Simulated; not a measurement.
`OB(O)CF` + `F[B-]1(Cl)OC(C(F)(F)F)=CC(C(F)(F)F)=[O+]1` → `OB(Cl)CF` + `O[B-]1(F)OC(C(F)(F)F)=CC(C(F)(F)F)=[O+]1`  (redistribution)

Isolated molecules relaxed with PBE0-D4/def2-TZVP; ΔE leaves out vibrations. CBS: MP2 limit from def2 TZ/QZ plus the TZ coupled-cluster correction, frozen cores. Functionals use def2-TZVPP. B3LYP here is the variant with VWN-RPA as its local correlation; programs differ in this. HSE06 is defined as in plane-wave codes. One conformer a species, not always the lowest.

```tsv
level	ΔE (kcal/mol)	difference from CCSD(T)/CBS
LDA (SPW92)	1.4	-1.1
PBE-D4	1.7	-0.8
revPBE-D4	2.1	-0.4
BLYP-D4	2.1	-0.4
r2SCAN-D4	1.4	-1.1
B97M-V	1.6	-0.9
PBE0-D4	2.0	-0.5
r2SCANh-D4	1.5	-1.0
r2SCAN0-D4	1.7	-0.8
BHLYP-D4	2.2	-0.3
ωB97X-V	2.1	-0.4
ωB97M-V	2.1	-0.4
B2PLYP	1.8	-0.7
PBE-QIDH	2.0	-0.5
PBE	1.3	-1.2
revPBE	1.2	-1.3
BLYP	1.2	-1.3
r2SCAN	1.3	-1.2
PBE0	1.6	-0.9
B3LYP	1.4	-1.1
r2SCANh	1.4	-1.1
r2SCAN0	1.5	-1.0
HSE06	1.6	-0.9
BHLYP	1.7	-0.8
CAM-B3LYP	1.7	-0.8
RPA@PBE/def2-TZVPP	2.0	-0.5
HF/def2-SVP	1.5	-1.0
MP2/def2-SVP	1.7	-0.8
CCSD/def2-SVP	1.5	-1.0
HF/def2-TZVPP	1.9	-0.6
MP2/def2-TZVPP	2.4	-0.1
SCS-MP2/def2-TZVPP	2.3	-0.2
CCSD/def2-TZVPP	2.0	-0.5
CCSD(T)/def2-TZVPP	2.1	-0.4
HF/def2-QZVPP	2.1	-0.4
MP2/def2-QZVPP	2.7	0.2
SCS-MP2/def2-QZVPP	2.6	0.1
HF/CBS(def2)	2.1	-0.4
MP2/CBS(def2)	2.8	0.3
CCSD/CBS(def2)	2.5	0.0
CCSD(T)/CBS	2.5	0
```

Largest T1 diagnostic among the species: 0.015.

Leaving LDA and LC-ωPBE aside and taking each functional with its dispersion term where it has one, the values spread over 0.8 kcal/mol, from r2SCAN-D4 to BHLYP-D4. At CCSD(T), def2-SVP lies −1.0 kcal/mol from the extrapolated value and def2-TZVPP −0.4 kcal/mol.

CCSD(T)/CBS has its own doubt, a few kJ/mol and more with outer-core shells, so smaller differences from it don't rank the levels.

Wall-clock times of runs on species here (8 to 18 atoms): revPBE-D4/def2-TZVPP single point (4 runs), 2 to 3 s each on 2 to 11 threads, plus one NVIDIA H100 GPU for 2 of the runs; PBE0-D4/def2-TZVP vibrational analysis (2 runs), 2 to 2.3 min each on 2 threads. They ran on various AMD EPYC and Arm Neoverse processors. The hosts were shared, so the times are rough. The program was a development build.
